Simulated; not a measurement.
`[F][SnH]([SiH3])[Cl]`. Total charge 0; spin multiplicity 1. Sn: def2 effective core potential.

Z-matrix (Å, degrees):
```
Sn
Si 1 2.562
Cl 1 2.326 2 108.4
F 1 1.922 2 106.4 3 111.4
H 1 1.703 2 125.0 3 -127.2
H 2 1.483 1 108.0 3 64.3
H 2 1.481 1 107.4 3 -55.5
H 2 1.483 1 108.7 3 -175.8
```

Task: List the harmonic frequencies (cm⁻¹, unscaled) at PBE0-D4/def2-TZVP. (An estimate is asked.)

Result: the program gave: 63, 76, 111, 145, 308, 373, 468, 483, 570, 578, 618, 842, 930, 932, 1954, 2235, 2255, 2265.

Task: Is this a minimum?

Result: Yes, all 18 modes are real.

Task: Give the ideal-gas thermochemistry at 298.15 K and 1 bar (rigid rotor, harmonic oscillator; point group C1, symmetry number 1).

Result: Zero-point energy 90.9 kJ/mol; H(298) − E = 113.6 kJ/mol; entropy 378.1 J/(mol·K), of which translation 175.3, rotation 118.9, vibration 83.9; G(298) − E = 0.9 kJ/mol. Modes under 100 cm⁻¹ are hindered rotations or soft bends, so the harmonic entropy is rough.

Task: And at 400, 500, 600, 800 and 1000 K?

Result: 
| T (K) | H − E (kJ/mol) | S (J/mol/K) | G − E (kJ/mol) |
| --- | --- | --- | --- |
| 400 | 125.5 | 412.4 | -39.4 |
| 500 | 138.3 | 441.0 | -82.1 |
| 600 | 152.0 | 465.9 | -127.5 |
| 800 | 181.3 | 507.9 | -225.0 |
| 1000 | 212.5 | 542.6 | -330.2 |

Task: Rotational constants (cm⁻¹)?

Result: 0.09324, 0.05508, 0.04109.

Wall times of runs on this molecule (8 atoms): PBE0-D4/def2-TZVP relaxation, 12 s; PBE0-D4/def2-TZVP vibrational analysis, 60 s. They ran on 4 threads (processor not recorded). The program was a development build.
